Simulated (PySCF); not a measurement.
Isomers of C7H16Si2, mass 156.079 u with the commonest isotopes. Theory: PBE0/pcSseg-1 in PySCF (dipole) on a GFN2-xTB geometry, gas phase. One conformer each, none proved a minimum here; rigid rotors.

Problem. Order these by dipole moment, largest first.
A. `[CH3:1][CH2:2][CH2:3][SiH2:4][C:5]#[C:6][SiH2:7][CH2:8][CH3:9]` with C1–C2–C3–Si4 178°, C2–C3–Si4–C5 -61°, C6–Si7–C8–C9 -61°
B. `[CH2:1]1[CH2:2][CH:3]([Si@H:4]2[CH2:5][CH2:6][CH2:7][SiH2:8]2)[CH2:9]1` with C2–C3–Si4–C5 -174°, C9–C1–C2–C3 11°, C1–C2–C3–Si4 105°, C3–Si4–C5–C6 150°, Si4–C5–C6–C7 -53°
C. `[CH2:1]=[CH:2][C@@H:3]1[CH2:4][C@@H:5]1[C@H:6]([SiH3:7])[CH2:8][SiH3:9]` with C1–C2–C3–C4 -144°, C4–C5–C6–Si7 -146°, C5–C6–C8–Si9 -64°
D. `[CH2:1]=[CH:2][Si@@H:3]1[CH2:4][CH2:5][C@H:6]([CH2:7][CH3:8])[SiH2:9]1` with C1–C2–Si3–C4 -136°, C5–C6–C7–C8 175°, C2–Si3–C4–C5 -93°, Si3–C4–C5–C6 -52°, C4–C5–C6–C7 179°, C5–C6–Si9–Si3 -27°

Solution. B (0.83 D), D (0.62 D), C (0.36 D), A (0.24 D).

Problem. Order these by rotational constant B, smallest first.
A. `[CH2:1]=[CH:2][Si@@H:3]1[CH2:4][CH2:5][C@@H:6]([CH2:7][CH3:8])[SiH2:9]1` with C1–C2–Si3–C4 115°, C5–C6–C7–C8 -162°, C2–Si3–C4–C5 -97°, Si3–C4–C5–C6 -51°, C4–C5–C6–C7 -69°, C5–C6–Si9–Si3 -29°
B. `[CH2:1]=[CH:2][C@@H:3]1[CH2:4][C@@H:5]1[C@H:6]([SiH3:7])[CH2:8][SiH3:9]` with C1–C2–C3–C4 -144°, C4–C5–C6–Si7 -146°, C5–C6–C8–Si9 -64°
C. `[CH3:1][CH2:2][CH2:3][SiH2:4][C:5]#[C:6][SiH2:7][CH2:8][CH3:9]` with C1–C2–C3–Si4 178°, C2–C3–Si4–C5 -61°, C6–Si7–C8–C9 -61°
D. `[CH2:1]1[CH2:2][CH:3]([Si@H:4]2[CH2:5][CH2:6][CH2:7][SiH2:8]2)[CH2:9]1` with C2–C3–Si4–C5 -174°, C9–C1–C2–C3 11°, C1–C2–C3–Si4 105°, C3–Si4–C5–C6 150°, Si4–C5–C6–C7 -53°
E. `[CH2:1]=[CH:2][Si@@H:3]1[CH2:4][CH2:5][C@H:6]([CH2:7][CH3:8])[SiH2:9]1` with C1–C2–Si3–C4 -136°, C5–C6–C7–C8 175°, C2–Si3–C4–C5 -93°, Si3–C4–C5–C6 -52°, C4–C5–C6–C7 179°, C5–C6–Si9–Si3 -27°
F. `[CH2:1]=[CH:2][CH2:3][C@@H:4]1[CH2:5][SiH2:6][SiH2:7][C@@H:8]1[CH3:9]` with C1–C2–C3–C4 122°, C2–C3–C4–C5 -59°, C3–C4–C5–Si6 -72°, C4–C5–Si6–Si7 -26°, C5–Si6–Si7–C8 -1°, Si6–Si7–C8–C9 156°

Solution. C (372.6 MHz), E (601.7 MHz), A (677.0 MHz), B (728.9 MHz), D (763.8 MHz), F (946.2 MHz).

Problem. Order these by radius of gyration √(Σ m r²/M), largest first.
A. `[CH2:1]=[CH:2][Si@@H:3]1[CH2:4][CH2:5][C@H:6]([CH2:7][CH3:8])[SiH2:9]1` with C1–C2–Si3–C4 -136°, C5–C6–C7–C8 175°, C2–Si3–C4–C5 -93°, Si3–C4–C5–C6 -52°, C4–C5–C6–C7 179°, C5–C6–Si9–Si3 -27°
B. `[CH2:1]1[CH2:2][CH:3]([Si@H:4]2[CH2:5][CH2:6][CH2:7][SiH2:8]2)[CH2:9]1` with C2–C3–Si4–C5 -174°, C9–C1–C2–C3 11°, C1–C2–C3–Si4 105°, C3–Si4–C5–C6 150°, Si4–C5–C6–C7 -53°
C. `[CH2:1]=[CH:2][Si@@H:3]1[CH2:4][CH2:5][C@@H:6]([CH2:7][CH3:8])[SiH2:9]1` with C1–C2–Si3–C4 115°, C5–C6–C7–C8 -162°, C2–Si3–C4–C5 -97°, Si3–C4–C5–C6 -51°, C4–C5–C6–C7 -69°, C5–C6–Si9–Si3 -29°
D. `[CH2:1]=[CH:2][CH2:3][C@@H:4]1[CH2:5][SiH2:6][SiH2:7][C@@H:8]1[CH3:9]` with C1–C2–C3–C4 122°, C2–C3–C4–C5 -59°, C3–C4–C5–Si6 -72°, C4–C5–Si6–Si7 -26°, C5–Si6–Si7–C8 -1°, Si6–Si7–C8–C9 156°
E. `[CH3:1][CH2:2][CH2:3][SiH2:4][C:5]#[C:6][SiH2:7][CH2:8][CH3:9]` with C1–C2–C3–Si4 178°, C2–C3–Si4–C5 -61°, C6–Si7–C8–C9 -61°

Solution. E (3.143 Å), A (2.521 Å), C (2.403 Å), B (2.301 Å), D (2.274 Å).

```
                                SMILES  point group  Ia (u·Å²)  Ib (u·Å²)  Ic (u·Å²)      κ  μa (D)  μb (D)  μc (D)
         C=C[Si@@H]1CC[C@H](CC)[SiH2]1           C1     209.16     839.91     935.08  -0.93    0.06    0.56    0.27
             C1CC([Si@H]2CCC[SiH2]2)C1           C1     245.73     661.68     745.69  -0.88    0.25    0.54    0.59
C=C[C@@H]1C[C@@H]1[C@H]([SiH3])C[SiH3]           C1     335.14     693.36     939.34  -0.61    0.05    0.19    0.31
                  CCC[SiH2]C#C[SiH2]CC           C1     259.28    1356.31    1467.47  -0.96    0.03    0.07    0.23
        C=C[Si@@H]1CC[C@@H](CC)[SiH2]1           C1     223.60     746.46     831.88  -0.92    0.04    0.55    0.44
      C=CC[C@@H]1C[SiH2][SiH2][C@@H]1C           C1     351.28     534.11     728.92  -0.32    0.14    0.70    0.62
```

Timing: 6 timed runs behind this (PBE0/pcSseg-1 NMR shielding; inputs of 25 atoms) needed 1.8 to 2.3 min of wall time each (median 1.9 min), on one thread of Arm Neoverse N1. The hosts were shared with other jobs.
